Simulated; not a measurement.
The multiplicity was assumed; other spin states weren't computed. def2 core potentials replace the inner electrons of W. The geometry has Oh symmetry (within 0.05 Å) and had no frequency check at the DFT level, so a distortion to lower symmetry isn't ruled out.

Cartesian coordinates (Å):
```xyz
25

W      2.3681     0.0018     0.0010
W     -0.0019     2.3681     0.0018
W     -0.0011    -0.0019     2.3681
W     -2.3681    -0.0020    -0.0012
W      0.0019    -2.3680    -0.0018
W      0.0011     0.0018    -2.3680
O      1.8847     1.8876     0.0023
O      1.8853     0.0000     1.8870
O      1.8878    -1.8848    -0.0007
O      1.8871     0.0029    -1.8854
O     -0.0023     1.8846     1.8876
O     -1.8876     1.8846     0.0006
O     -0.0006     1.8877    -1.8847
O     -1.8870    -0.0030     1.8852
O      0.0007    -1.8878     1.8848
O     -1.8848    -1.8878    -0.0024
O     -1.8854    -0.0001    -1.8872
O      0.0024    -1.8848    -1.8878
O      4.0993     0.0033     0.0020
O     -0.0033     4.0993     0.0034
O     -0.0019    -0.0029     4.0994
O     -4.0993    -0.0030    -0.0018
O      0.0031    -4.0992    -0.0029
O      0.0019     0.0035    -4.0992
O      0.0000    -0.0002    -0.0001
```
Charge -2, spin multiplicity 1.

What is the computed total energy and HOMO (PBE0-D3(BJ)/def2-SVP // PBE-D3(BJ)/def2-SVP)?


```json
{
  "total_energy": "-49816.81 eV",
  "HOMO": "-2.64 eV"
}
```
